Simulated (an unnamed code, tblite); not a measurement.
Cost and result up the ladder for Co(methallyl)(CO)3 (C7H7CoO3) (18 atoms). Total charge 0; singlet. Geometry: PBE-D4/def2-SVP.

Cartesian coordinates in Å:
```
Co 0.9120 -0.2667 -0.2828
C -0.4134 -0.9014 1.2084
C -1.0164 -0.0133 0.2622
C -1.5135 1.3625 0.6261
C -1.0091 -0.5114 -1.0792
H -0.5195 -1.9905 1.0888
H -0.2630 -0.5587 2.2449
H -2.5908 1.3142 0.8983
H -0.9679 1.7775 1.4960
H -1.4144 2.0700 -0.2202
H -1.1324 -1.5887 -1.2690
H -1.3417 0.1475 -1.8975
C 1.3001 0.8742 -1.5738
O 1.5486 1.6085 -2.4378
C 1.6512 -1.8478 -0.7399
O 2.1771 -2.8359 -1.0412
C 1.9538 0.4533 0.9484
O 2.6391 0.9067 1.7683
```

The unnamed code on 2 threads of AMD EPYC 7R13 on a shared host and a share (18 GiB) of an NVIDIA H100 80GB HBM3; xTB runs through tblite on one thread. Times are rough, summed over both states, and most runs start from the orbitals of an earlier one. No level here is sound enough to serve as a yardstick. The other state is a doublet.

The xTB rows come from tblite. LC-ωPBE has ω = 0.4 bohr⁻¹.

Raw xTB energies of ions are shifted by several eV.

| level | functions | vertical IE (eV) | remarks |
| --- | --- | --- | --- |
| PBE-D4/def2-TZVP | 397 | 8.07 | restricted SCF unstable in HF (singlet) |
| PBE0-D4/def2-TZVP (with forces) | 397 | 7.66 | restricted SCF unstable in HF (singlet) |
| LC-ωPBE/def2-TZVP | 397 | 7.77 | restricted SCF unstable in HF (singlet) |
| r2SCAN-D4/def2-TZVP (with forces) | 397 | 7.92 | restricted SCF unstable in HF (singlet) |
| GFN2-xTB | 56 | 12.67 | – |
| LDA (SPW92)/def2-TZVP | 397 | 8.38 | restricted SCF unstable in HF (singlet) |
| B97M-V/def2-TZVP | 397 | 7.75 | restricted SCF unstable in HF (singlet) |
| GFN1-xTB | 63 | 14.35 | – |

Task: Estimate how long each takes.

Result: LDA (SPW92)/def2-TZVP 19 s; PBE0-D4/def2-TZVP (with forces) 23 s; LC-ωPBE/def2-TZVP 23 s; r2SCAN-D4/def2-TZVP (with forces) 23 s; PBE-D4/def2-TZVP 26 s; B97M-V/def2-TZVP 27 s. On shared hardware such times vary by a factor of up to 3.
